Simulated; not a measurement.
Reaction (substitution at a C–B bond): `N=CBN` + `[OH][AlH2]` → `N=C[O][AlH2]` + `BN`

Computed with an electronic-structure code on PBE0-D4/def2-TZVP structures; ΔE is electronic, products minus reactants. CCSD(T)/CBS is the MP2 limit (def2-TZVPP, def2-QZVPP) plus CCSD(T) − MP2 in def2-TZVPP, frozen cores. This one scheme is used for every species. Functionals use def2-TZVPP. B3LYP here is the variant with VWN-RPA as its local correlation; programs differ in this. One conformer a species, not always the lowest.

| level | ΔE (eV) |
| --- | --- |
| ωB97X-V | 0.16 |
| PBE-QIDH | 0.20 |
| PBE0 | 0.18 |
| B3LYP | 0.17 |
| r2SCAN0 | 0.16 |
| CCSD/def2-SVP | 0.11 |
| MP2/def2-TZVPP | 0.25 |
| MP2/def2-QZVPP | 0.27 |

What does CCSD(T)/CBS give? (An estimate is asked.)

The program gave: +0.28 eV. The listed levels differ from it by -0.12, -0.08, -0.10, -0.11, -0.12, -0.17, -0.03, -0.01 eV.

Largest T1 diagnostic among the species: 0.015.

In def2-TZVPP, CCSD(T) changes the Hartree–Fock value by +0.13 eV (the triples alone add −0.00 eV) and MP2 changes it by +0.13 eV. At CCSD(T), def2-SVP lies −0.19 eV from the extrapolated value and def2-TZVPP −0.04 eV. Leaving LDA and LC-ωPBE aside and taking each functional with its dispersion term where it has one, the values, not all of them listed here, spread over 0.05 eV, from CAM-B3LYP-D4 to ωB97M-V. LDA lies −0.07 eV from PBE without D4.

CCSD(T)/CBS has its own doubt, a few kJ/mol and more with outer-core shells, so smaller differences from it don't rank the levels.

Wall times of runs on species here (5 to 9 atoms): CCSD(T)/def2-SVP single point (4 runs), 0.35 to 3 s each; LC-wPBE/def2-TZVPP single point (3 runs), 0.86 to 2.6 s each; PBE0-D4/def2-TZVP relaxation (4 runs), 2.9 s to 1.9 min each; PBE0-D4/def2-TZVP vibrational analysis (4 runs), 9 s to 1.7 min each. They ran on 2 threads of Arm Neoverse V1 (where recorded). Some hosts were shared, and the program was a development build.
